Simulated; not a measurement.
Polarisabilities and homonuclear dispersion coefficients (atomic units). Code: a radial shooting solver on a logarithmic mesh with Libxc functionals. Model: scalar-relativistic Kohn-Sham, LDA (Slater exchange, Perdew-Wang correlation), spin-polarised, spherical densities, finite nucleus; open shells are filled with parallel spins first (spin-orbit coupling, left out, can overturn this in heavy ions); Fermi nuclear charge, rms radius of each element as measured or else 0.836 A^(1/3) + 0.57 fm. Response by self-consistent Sternheimer equations with the Hartree and adiabatic LDA kernel, the relativistic mass of each level held fixed and spin-orbit coupling left out. For heavy and open-shell atoms this level of theory can miss by tens of per cent. "Uncoupled" leaves out the induced potential. Quadrupole and octupole values are given only where no p, d or f shell is open.

\begin{tabular}{lrrrrrrrr}
species & configuration & alpha1 (bohr^3) & alpha1, uncoupled & alpha2 (bohr^5) & alpha3 (bohr^7) & C6 & C8 & recommended alpha1 \\ \hline
U & [Rn] 5f3 6d1 7s2 & 145.8 & 294.5 & - & - & - & - & 129 +/- 17 \\
Ba & [Xe] 6s2 & 238.6 & 445.8 & 8224 & 206400 & 4453 & 681000 & 272 +/- 10 \\
Ar2+ & [Ne] 3s2 3p4 & 4.822 & 7.793 & - & - & 16.90 & - & - \\
K & [Ar] 4s1 & 255.3 & 296.2 & 5679 & 179500 & 3229 & 419000 & 289.7 +/- 0.3 \\
Sg+ & [Rn] 5f14 6d3 7s2 & 34.99 & 66.77 & - & - & 377.8 & - & - \\
Eu & [Xe] 4f7 6s2 & 168.0 & 316.3 & - & - & 2613 & - & 184 +/- 20 \\
Os+ & [Xe] 4f14 5d6 6s1 & 26.23 & 46.18 & - & - & 218.2 & - & - \\
\end{tabular}

Recommended values: Schwerdtfeger and Nagle, table of static dipole polarisabilities (2023 update), measured or computed.

Run times: 7 timed runs behind this needed 0.38 to 2.1 s of wall time each (median 1.3 s), on one thread (processor not recorded).
